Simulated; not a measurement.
Ideal-gas functions of `N[Si](O)(Cl)Br` at 800 K and 1 bar, from a frequency run at PBE0-D4/def2-TZVP.

Molar mass 176.47 g/mol, point group C1 (symmetry number 1), electronic degeneracy 1, moments of inertia 188.005, 399.807, 457.867 u Å². Harmonic wavenumbers (cm⁻¹, unscaled): 129, 180, 210, 243, 256, 265, 374, 422, 461, 555, 819, 860, 897, 977, 1576, 3598, 3695, 3896.

Use S(trans) = R[1.5 ln M + 2.5 ln T − 1.1517]; rotational temperatures θ = 24.2544 K / I; S(rot) = R[ln(√π/σ · √(T³/θAθBθC)) + 1.5]; for each mode x = 1.438777 ν̃/T, S = R[x/(eˣ − 1) − ln(1 − e⁻ˣ)] and H = RT x/(eˣ − 1); 1 cm⁻¹ = 0.0119627 kJ/mol; R = 8.31446 J/(mol·K).

**Question.** By hand: the entropy, in J/(mol·K).

**Answer.** Translation 193.9. Rotation: θ = 0.129, 0.0607, 0.053 K, giving 133.0. Vibration, mode by mode: 20.48, 17.73, 16.46, 15.26, 14.84, 14.55, 11.77, 10.80, 10.11, 8.67, 5.81, 5.47, 5.18, 4.62, 1.97, 0.10, 0.08, 0.06, in all 164.0. Electronic 0.0. Sum 490.9 J/(mol·K).

**Question.** By hand: H − E and G − E in kJ/mol, counted from the electronic energy.

**Answer.** Zero-point energy ½ × 19413 × 0.0119627 = 116.1; thermal vibration 62.2; translation, rotation and pV give 4 RT = 26.6. H − E = 204.9 kJ/mol, and G − E = 204.9 − 800 × 490.9/1000 = -187.8 kJ/mol.

Vibration gives 33 % of the entropy, 20.5 J/(mol·K) of it from the mode under 150 cm⁻¹: soft modes count most, and the harmonic formula is weakest for them. The sum counts one conformer and one mirror image; others add a mixing term.

Wall-clock times of runs on this molecule (8 atoms): PBE0-D4/def2-TZVP relaxation, 16 s; PBE0-D4/def2-TZVP vibrational analysis, 64 s. They ran on one NVIDIA H100 GPU, with 2 threads of AMD EPYC 7R13. The hosts and some GPUs were shared, and the program was a development build.
